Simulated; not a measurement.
C13H14O2S, SMILES S(=O)(c1cccc2ccc(CC)cc21)(C)=O.

Geometry optimised at B3LYP-D3(BJ)/def2-SVP. The structure was generated by enumeration, and PubChem lists no compound with its InChIKey, so it may never have been made. One conformer was computed; it need not be the lowest.

Two levels are set side by side: PBE-D3(BJ)/def2-SVP and B3LYP-D3(BJ)/def2-SVP. Each state was relaxed at each level; gas phase, no zero-point terms. Differences are taken from unrounded values.

```json
[
 {"quantity": "ionisation energy, vertical (eV)", "B3LYP-D3(BJ)": "7.99"},
 {"quantity": "ionisation energy, adiabatic (eV)", "B3LYP-D3(BJ)": "7.84"},
 {"quantity": "ionisation energy, four-point λ (meV)", "B3LYP-D3(BJ)": "293"},
 {"quantity": "T1 energy, vertical (eV)", "B3LYP-D3(BJ)": "3.03"},
 {"quantity": "T1 energy, adiabatic (eV)", "B3LYP-D3(BJ)": "2.59"},
 {"quantity": "T1 energy, four-point λ (meV)", "B3LYP-D3(BJ)": "840"}
]
```

Question: What does PBE-D3(BJ) give, and how far is it from B3LYP-D3(BJ)? (Estimate from the structure and the level; the computed values follow.)

Answer: 
```tsv
quantity	PBE-D3(BJ)	PBE-D3(BJ) minus B3LYP-D3(BJ)
ionisation energy, vertical (eV)	7.79	-0.20
ionisation energy, adiabatic (eV)	7.69	-0.15
ionisation energy, four-point λ (meV)	215	-78
T1 energy, vertical (eV)	2.83	-0.20
T1 energy, adiabatic (eV)	2.49	-0.10
T1 energy, four-point λ (meV)	646	-194
```

PBE spreads the added charge or spin over more of the molecule, so the geometry relaxes less. Differences between two approximate levels are no errors against the true value.
